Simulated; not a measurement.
Relaxed structures of CH5BOSi, closed shell (PBE0-D4/def2-TZVP; forces vanish, vibrations not checked; lower isomers may exist, and structures with a doubtful reference or unclear bonds are left out; Å). Basis: def2-TZVPP; cores frozen in the correlated methods.

(1) Rank them by CCSD(T) energy, lowest first, and give each one's height above the lowest. Links in brackets join atoms within 1.22 times the sum of their covalent radii (1.1 for two metals). (Judge from chemistry; the value comes from the calculation.)
A.
CH₅BOSi ([OH2][B]1[CH][SiH2]1)
```
9
angstrom
O 0.0979 1.9683 -1.3006
B 0.2455 0.6657 -0.4843
C 1.2929 0.0507 0.2101
Si -0.2773 -0.9291 0.3460
H -0.7910 2.3424 -1.2319
H 2.3221 0.0103 0.5342
H 0.7645 2.6253 -1.0455
H -0.4359 -2.2480 -0.3374
H -1.0167 -1.0261 1.6415
```
B.
CH₅BOSi ([OH][B][CH][SiH3])
```
9
angstrom
O 0.1623 2.1634 -1.2797
B 0.5049 1.1577 -0.5078
C 0.8236 0.0442 0.2478
Si -0.4524 -1.2655 0.3875
H -0.2869 2.8990 -0.8522
H 1.7792 -0.0704 0.7465
H -1.6592 -0.8413 -0.3792
H 0.0013 -2.5756 -0.1598
H -0.8728 -1.5113 1.7969
```
C.
CH₅BOSi ([OH2][B][C][SiH3])
```
9
angstrom
O 0.3633 2.5121 -1.2596
B 0.0934 1.1773 -0.6996
C -0.2320 0.0224 -0.1909
Si -0.6074 -1.5877 0.5022
H 0.2372 3.2363 -0.6279
H -0.1160 2.6978 -2.0813
H -1.9620 -2.0772 0.1033
H 0.3595 -2.6445 0.0789
H -0.5889 -1.5707 1.9959
```

The T1 diagnostic stays at or below 0.014.

Answers

(1) Computed: B (0.000 eV), A (2.802 eV), C (3.930 eV). Heights count from the lowest.

For scale, one of the runs: CCSD(T)/def2-TZVPP, 205 basis functions, launched by `dft run in.yaml --threads 2 --pin off --events-out ev --progress --plain --max-ram 4352MiB`. The run took 57 s on 2 CPU threads of an Arm Neoverse V2 (shared host), with 2.6 GiB of host memory at its peak.
